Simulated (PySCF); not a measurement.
Input for PySCF:
```python
from pyscf import gto, scf, dft, solvent

mol = gto.M(
    atom='''
B    -0.457414    0.482255    0.214269
Cl    0.408935    1.778702    0.907431
H    -1.627059    0.521671    0.168502
S     0.404450   -0.925359   -0.437592
C    -0.972764   -1.971722   -1.034934
H    -1.617641   -2.230982   -0.202515
H    -0.526261   -2.866185   -1.454810
H    -1.528485   -1.437634   -1.797777
''',
    basis='6-31g',
    charge=0,
    spin=0,
    verbose=3,
)

mf = dft.RKS(mol)
mf.xc = 'm062x'
mf = mf.PCM()
mf.with_solvent.method = 'IEF-PCM'
mf.with_solvent.eps = 1.8819
mf.kernel()
```

### Question
What nuclear repulsion energy does M062X/6-31G, IEF-PCM(n-hexane) run with PySCF give?

### Answer
182.5362 Eh

### Question
What is the computed HOMO energy (M062X/6-31G, IEF-PCM(n-hexane))?

### Answer
-8.84 eV

### Question
What HOMO-LUMO gap does M062X/6-31G, IEF-PCM(n-hexane) give?

### Answer
8.63 eV

### Question
What number of basis functions does M062X/6-31G, IEF-PCM(n-hexane) give?

### Answer
52

### Question
Predict the dipole moment from M062X/6-31G, IEF-PCM(n-hexane).

### Answer
3.25 D

### Question
Give the total energy at the level M062X/6-31G, IEF-PCM(n-hexane).

### Answer
-923.6380 Eh
